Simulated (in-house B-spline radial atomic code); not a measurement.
Ionisation energies with and without relativity, with size and susceptibility from the Dirac run. Dirac energy differences include first-order Breit, QED and recoil terms. NIST's values go from ground level to ground level; the uncertainty of those that are theory runs from under 0.1 % in few-electron ions to several per cent in heavy many-electron ones. Computed with an all-electron radial atomic-structure program (B-spline basis): non-relativistic Hartree-Fock and Dirac-Hartree-Fock, averages of the configuration (point nuclei without relativity, finite nuclei with it).

Some pairs differ by more than the removed electron.

| ion | configuration | configuration after | ionisation non-relativistic (eV) | ionisation Dirac Breit and QED (eV) | tabulated value (eV) | radius at density 0.001 (bohr) | diamagnetic susceptibility (10⁻⁶ cm³/mol) |
| --- | --- | --- | --- | --- | --- | --- | --- |
| Cu+ | [Ar] 3d10 | [Ar] 3d9 | 17.517 | 17.325 | 20.29239 | 3.166 | -14.73 |
| Zn+ | [Ar] 3d10 4s1 | [Ar] 3d10 | 16.556 | 16.835 | 17.96439 | 3.671 | -17.718 |
| Ga+ | [Ar] 3d10 4s2 | [Ar] 3d10 4s1 | 18.460 | 18.753 | 20.51514 | 3.826 | -19.706 |
| Xe+ | [Kr] 4d10 5s2 5p5 | [Kr] 4d10 5s2 5p4 | 20.805 | 20.874 | 20.975 | 4.13 | -40.546 |
| Pr+ | [Xe] 4f3 6s1 | [Xe] 4f3 | 9.445 | 9.844 | 10.631 | 4.666 | -50.448 |
| Tb+ | [Xe] 4f9 6s1 | [Xe] 4f9 | 10.063 | 10.638 | 11.513 | 4.509 | -44.737 |
| Dy+ | [Xe] 4f10 6s1 | [Xe] 4f10 | 10.157 | 10.764 | 11.647 | 4.486 | -43.902 |
| Er+ | [Xe] 4f12 6s1 | [Xe] 4f12 | 10.341 | 11.017 | 11.916 | 4.44 | -42.318 |
| Ir+ | [Xe] 4f14 5d7 6s1 | [Xe] 4f14 5d7 | 13.605 | 15.668 | 17 | 4.112 | -41.507 |
| Ac+ | [Rn] 7s2 | [Rn] 7s1 | 9.565 | 10.542 | 11.75 | 5.243 | -72.046 |
| Cm+ | [Rn] 5f7 7s2 | [Rn] 5f8 | - | 10.530 | 12.4 | 4.918 | -63.96 |
| Es+ | [Rn] 5f11 7s1 | [Rn] 5f11 | 9.609 | 11.383 | 12.2 | 4.45 | -54.707 |

Timing: 47 timed runs behind this took 0.05 to 3.4 s of wall time each (median 0.86 s), on one thread (processor not recorded).
